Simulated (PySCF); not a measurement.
# Finite-field polarisability of Se- (selenium, charge -1)

[Ar] 3d10 4s2 4p5, 2P determinant. Calculation: PySCF 2.14, in dyall-av2z (16s12p8d, 92 functions); no relativity, point nucleus. Frozen: [Ar] 3d10. Energy changes in a uniform field (μhartree):

```
axis  F (au)        HF       MP2      CCSD   CCSD(T)
   x  0.0024   -97.653  -100.159  -101.251  -101.908
   x  0.0048  -390.724  -400.766  -405.144  -407.776
   y  0.0021  -103.217  -108.868  -110.871  -112.535
   y  0.0042  -413.039  -435.631  -443.670  -450.324
```

By symmetry the remaining axis equals y.

Q: Derive α along x at CCSD(T) from the two fields.

A: With ΔE = −αF²/2 − γF⁴/24, α = −(16 ΔE(F) − ΔE(2F))/(6F²) = 35.38 bohr³.

Q: And the mean polarisability at each level?

A: The components xx, yy, zz at CCSD(T) are 35.38, 51.03, 51.03, the third axis being equal by symmetry to one of the two computed. Means: HF 42.50, MP2 44.50, CCSD 45.23, CCSD(T) 45.81 bohr³.

The polarisability of an anion needs two sets of diffuse s and p functions; this basis lacks them, so these values show the method and not the converged property.

A double-zeta set is small for polarisabilities.
